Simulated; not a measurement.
Results of a calculation; reference values are marked as such.
Problem. The table gives one normalised radial function P(r) = r R(r) (large component) of Rf2.25+ in [Rn] 5f14 6d0.25 7s1.5 (r in bohr). Level of theory: Dirac Kohn-Sham, LDA (Slater exchange, Perdew-Wang correlation), spin-unpolarised, spherical densities, point nucleus; open shells are shared between the two j in proportion to 2j + 1 (a radial shooting solver on a logarithmic mesh with Libxc functionals).

| r | P |
|---|---|
| 0.001686 | 0.0001 |
| 0.001962 | 0.0002 |
| 0.002285 | 0.0003 |
| 0.002681 | 0.0004 |
| 0.003121 | 0.0005 |
| 0.003663 | 0.0007 |
| 0.004264 | 0.0010 |
| 0.005004 | 0.0015 |
| 0.005825 | 0.0021 |
| 0.006836 | 0.0031 |
| 0.007958 | 0.0043 |
| 0.009264 | 0.0061 |
| 0.01087 | 0.0087 |
| 0.01266 | 0.0122 |
| 0.01485 | 0.0173 |
| 0.01729 | 0.0238 |
| 0.02029 | 0.0331 |
| 0.02362 | 0.0445 |
| 0.02772 | 0.0598 |
| 0.03227 | 0.0775 |
| 0.03757 | 0.0978 |
| 0.04409 | 0.1208 |
| 0.05132 | 0.1417 |
| 0.06023 | 0.1587 |
| 0.07012 | 0.1647 |
| 0.08228 | 0.1541 |
| 0.09579 | 0.1224 |
| 0.1124 | 0.0639 |
| 0.1309 | -0.0125 |
| 0.1523 | -0.0983 |
| 0.1788 | -0.1787 |
| 0.2081 | -0.2219 |
| 0.2442 | -0.2097 |
| 0.2843 | -0.1341 |
| 0.3337 | 0.0018 |
| 0.3885 | 0.1526 |
| 0.4559 | 0.2848 |
| 0.5307 | 0.3399 |
| 0.6178 | 0.2996 |
| 0.725 | 0.1564 |
| 0.844 | -0.0469 |
| 0.9905 | -0.2854 |
| 1.153 | -0.4925 |
| 1.353 | -0.6558 |
| 1.575 | -0.7419 |
| 1.849 | -0.7563 |
| 2.152 | -0.7056 |
| 2.505 | -0.6078 |
| 2.94 | -0.4753 |
| 3.423 | -0.3428 |
| 4.016 | -0.2169 |
| 4.676 | -0.1239 |
| 5.487 | -0.0589 |
| 6.388 | -0.0246 |
| 7.496 | -0.0080 |
| 8.727 | -0.0022 |

Which n and l does it have? It may be an empty orbital.

Solution. n = 6, l = 2: the number of nodes gives n - l - 1 = 3, the rise at small r points to l (for j = l - 1/2 the large component starts as r^gamma with gamma = sqrt(l^2 - (Z/c)^2) = 1.85 and the r^(l+1) term takes over further out; the orbital of l - 1 with the same j starts with the same power, but with a larger coefficient, and does not steepen), and the extent must fit the shell. The curve is that of 6d3/2; the two j differ most near the nucleus, where j = l - 1/2 has the larger amplitude, and in heavy atoms j = l - 1/2 is also the more compact. 6d3/2: eigenvalue -21.220 eV, 3 radial nodes at r = 0.128, 0.333, 0.817 bohr, <r> = 2.14 bohr, 90 % of the charge inside 3.23 bohr.

The run behind this took 0.34 s of wall time on one thread (processor not recorded).
